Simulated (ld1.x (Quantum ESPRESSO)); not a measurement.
Configuration tests for Bk (TM)

berkelium, norm-conserving Troullier–Martins (Kleinman–Bylander form), made with ld1.x (Quantum ESPRESSO) 7.5 (LDA (PZ), fully relativistic). Core [Xe] 4f14 5d10, reference 5f8 6s2 6p6 6d0 7s0 7p0 (charge +3). Waves: 6s (bound): rc 2.05 bohr; 6p (bound): rc 2.45 bohr; 5f (bound): rc 1.50 bohr; 6d (bound, empty): rc 3.50 bohr. Local part: the d channel. Core correction: none.

Open shells are filled in proportion to 2j + 1 (rel_dist='average').

Energies are relative to the spin-unpolarised reference configuration 5f8 6s2 6p6 6d0 7s0 7p0; without spin polarisation the order of configurations can differ from experiment. The d channel is local and has no spin–orbit splitting in the pseudo-atom.

```
      valence configuration  charge  ΔE all-electron (eV)  error AE − PS (meV)
    5f9 6s2 6p6 6d0 7s2 7p0       0               -43.839                +1540
    5f9 6s2 6p6 6d0 7s0 7p0      +2               -24.571                 +5.6
    5f7 6s2 6p6 6d0 7s0 7p0      +4                39.486                  +38
  5f9 6s2 6p6 6d0 7s1.5 7p0    +0.5               -41.113                +1340
5f9 6s2 6p6 6d0.5 7s1.5 7p0       0               -42.318                +1154
```

(1) What are ΔE and the potential's error for 5f9 6s2 6p6 6d0 7s1 7p1?

(2) What are ΔE and the potential's error for 5f9 6s2 6p6 6d0 7s1 7p0?

Levels in the configuration 5f9 6s2 6p6 6d0 7s1.5 7p0:

```csv
level,all-electron (eV),pseudo (eV)
5f j=5/2,-7.597,-6.701
5f j=7/2,-6.138,-5.261
6s j=1/2,-57.582,-56.648
6p j=1/2,-36.519,-35.672
6p j=3/2,-24.318,-23.597
7s j=1/2,-6.780,-7.277
```

## Answers

(1) ΔE = -40.581 eV all-electron; the error (AE − PS) is +920 meV.

(2) ΔE = -37.032 eV all-electron; the error (AE − PS) is +1036 meV.

These tests converged, but a pseudo level misses the all-electron one widely, so the file describes the atom poorly there or has found another state: 5f9 6s2 6p6 6d0 7s2 7p0: 5f by 1.1 eV; 5f7 6s2 6p6 6d0 7s0 7p0: empty 7s by 4.0 eV (a node warning on the way).

Cost: the calculation behind this needed 4.1 s (wall time) on one thread (processor not recorded).
